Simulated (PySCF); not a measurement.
**Assignment exercise: C3H5F3O3Si**

Geometry:
```csv
atom,x (Å),y (Å),z (Å)
O1,2.472,1.431,-0.792
C2,1.645,0.647,-0.424
O3,1.030,0.719,0.755
C4,1.186,-0.546,-1.241
O5,0.181,-1.317,-0.670
Si6,-0.801,-1.168,0.598
C7,-1.784,0.525,0.509
F8,-3.121,0.369,0.499
F9,-1.488,1.228,-0.609
F10,-1.524,1.365,1.537
H11,1.276,1.515,1.253
H12,2.059,-1.184,-1.425
H13,0.841,-0.161,-2.209
H14,-0.221,-1.204,1.933
H15,-1.755,-2.211,0.263
```

Relativity neglected, no solvent, one conformer, fast rotation and ring inversion assumed for equivalent nuclei. Shielding tensors at PBE0/pcSseg-1 (GIAO); GFN2-xTB geometry; PySCF 2.14.

Referencing at the same level of theory: ¹³C (σ = 186.93 ppm), ¹H (σ = 31.72 ppm) vs TMS.

(1) Assign these signals to the numbered atoms. ¹³C{¹H} NMR (computed): δ 174.0 (C), 138.8 (C), 66.3 (CH2).

(2) Assign these signals to the numbered atoms. ¹H NMR (500 MHz, computed): δ 6.78 (br s, 1H), 5.07 (m, 2H), 4.91 (s, 2H).

Results:

(1) 
```tsv
δ (ppm)	atoms	environment	reason
174.0	C2	carboxylic acid carbon	it is a carbonyl in resonance with an O or N lone pair, the region of acids, esters and amides
138.8	C7	CF3 carbon	3 electronegative neighbours deshield it
66.3	C4	sp3 CH2 bonded to O, α to a carbonyl	pulled downfield by the heteroatom
```

(2) 
| δ (ppm) | atoms | environment | reason |
| --- | --- | --- | --- |
| 6.78 | H11 | hydrogen on an acid hydroxyl oxygen | exchangeable; this is the value without hydrogen bonding to other molecules |
| 5.07 | H14/H15 | hydrogen on a silicon bonded to C, O | – |
| 4.91 | H12/H13 | hydrogen on an sp3 CH2 bonded to O, α to a carbonyl | its carbon carries O, an electronegative neighbour |

The OH or NH signal is concentration- and solvent-dependent in practice; the value given is the gas-phase one. Splittings by ¹⁹F in the carbon and heteronuclear signals aren't shown, as no couplings were computed. Shifts are as computed. Against solution values, carbons near 30 ppm lie about +3 ppm off and those near 130 ppm about +5 ppm. Of 1309 compounds with measured shifts, 239 miss one by over three times the rms of a fit or turn the order of signals round; such compounds aren't used in these exercises. The C=O carbon of an acid or of an amide with N–H lies up to 10 ppm further downfield in solution, through hydrogen bonding that the calculation lacks. No couplings were computed; multiplicities are counted from neighbouring protons, with m where these are inequivalent, close in shift, in a saturated or five-membered ring or joined by F or P, and br s for small geminal =CH2 splittings.

Timing: the PBE0/pcSseg-1 NMR shielding run behind this (15 atoms in its input) took 54 s of wall time on one thread of Arm Neoverse V1, with a peak memory of 0.83 GiB. The host was shared with other jobs.
